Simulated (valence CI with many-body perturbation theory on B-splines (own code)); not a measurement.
**Level structure of No⁶⁹⁺**

Computed by valence CI with perturbative core correlation (CI+MBPT): five valence electrons over a frozen Dirac-Fock core [Ar] 3d10, radial functions for each j: 9 s, 9 p, 8 d, 6 f, 3 g, 1 h, with the one-electron correlation potential Σ1 (screened to all orders), the two-electron term Σ2, the three-electron term Σ3, Breit, model QED; selected single and double excitations, second order for the rest (own B-spline code, finite nucleus).

The last digits are not significant, and no measured levels were compared; by estimate large intervals hold to a few tenths of a per cent, small ones and those within an open d or f shell to about a per cent. Among the levels kept, up to 550 cm⁻¹ of a level comes from second order outside the variational space, and about a tenth of that is noise between levels of different J, which matters for small intervals.

Levels 46 to 60 of 60, with energies above the lowest level, (4s^2 4p1/2^2 4p3/2) J=3/2. "Leading %" is the weight of the configuration and term that name the level; weights of strongly mixed levels are sums over their largest components and can fall short. In the jj column 3d3/2^4 stands for four electrons in 3d with j = 3/2. Lifetimes count E1, E2, E3, M1 and M2 decay at the calculated energies, and are blank where another channel may lead or the interval is too uncertain; long ones can be off by a factor of two.

```
No.  Configuration  Term    J  E (eV)  Leading %  Lifetime      g     Second component                     Leading jj
 46     4s2 4p 4d2   4G°  7/2  1171.0         45   1.30 ps  1.005  13 % 4s2 4p 4d2 2G°  4s^2 4p1/2 4d3/2 4d5/2 (87 %)
 47     4s2 4p 4d2   2D°  5/2  1173.8         22    669 fs  1.035  18 % 4s2 4p 4d2 4F°  4s^2 4p1/2 4d3/2 4d5/2 (89 %)
 48     4s2 4p 4d2   2H°  9/2  1174.8         45   2.69 ps  0.994  24 % 4s2 4p 4d2 2G°  4s^2 4p1/2 4d3/2 4d5/2 (78 %)
 49     4s2 4p 4d2   4D°  3/2  1178.7         40    613 fs  1.131  18 % 4s2 4p 4d2 2D°  4s^2 4p1/2 4d3/2 4d5/2 (95 %)
 50     4s2 4p 4d2   4P°  1/2  1181.0         49    613 fs  1.778  27 % 4s2 4p 4d2 4D°  4s^2 4p1/2 4d3/2 4d5/2 (98 %)
 51     4s2 4p2 4f   4G°  5/2  1197.1         38    448 fs  0.945  25 % 4s2 4p2 4f 2D°  4s^2 4p1/2 4p3/2 4f5/2 (83 %)
 52     4s2 4p2 4f   4G°  7/2  1197.1         39    184 fs  0.982  27 % 4s2 4p2 4f 2G°  4s^2 4p1/2 4p3/2 4f5/2 (72 %)
 53     4s2 4p2 4f   2G°  7/2  1198.1         37    115 fs  1.032  15 % 4s2 4p 4d2 2F°  4s^2 4p1/2 4p3/2 4f5/2 (62 %)
 54     4s2 4p2 4f   4F°  3/2  1199.9         70    736 fs  0.568  14 % 4s2 4p2 4f 2D°  4s^2 4p1/2 4p3/2 4f5/2 (96 %)
 55     4s2 4p2 4f   2F°  5/2  1200.6         30   87.8 fs  1.008  10 % 4s2 4p 4d2 4F°  4s^2 4p1/2 4p3/2 4f5/2 (52 %)
 56     4s2 4p2 4f   2D°  3/2  1210.6         19   64.8 fs  1.159  18 % 4s2 4p 4d2 2P°  4s^2 4p1/2 4d3/2 4d5/2 (61 %)
 57     4s2 4p2 4f   2H°  9/2  1212.7         38    461 fs  1.023  22 % 4s2 4p2 4f 4G°  4s^2 4p1/2 4p3/2 4f5/2 (73 %)
 58     4s2 4p2 4f   2F°  5/2  1214.1         28   84.4 fs  1.070  10 % 4s2 4p 4d2 4F°  4s^2 4p1/2 4p3/2 4f5/2 (53 %)
 59     4s2 4p2 4f   2D°  3/2  1216.2         33    114 fs  1.105  20 % 4s2 4p2 4f 4D°  4s^2 4p1/2 4p3/2 4f5/2 (64 %)
 60     4s2 4p2 4f   2P°  1/2  1216.9         64    993 fs  0.426  35 % 4s2 4p2 4f 4D°  4s^2 4p1/2 4p3/2 4f5/2 (99 %)
```

Where two levels of one J and parity lie close, their mixing, g and order are uncertain.

The calculation behind this took 7 min of wall time on one thread of Arm Neoverse N1. The host was shared with other jobs, which can slow a run.
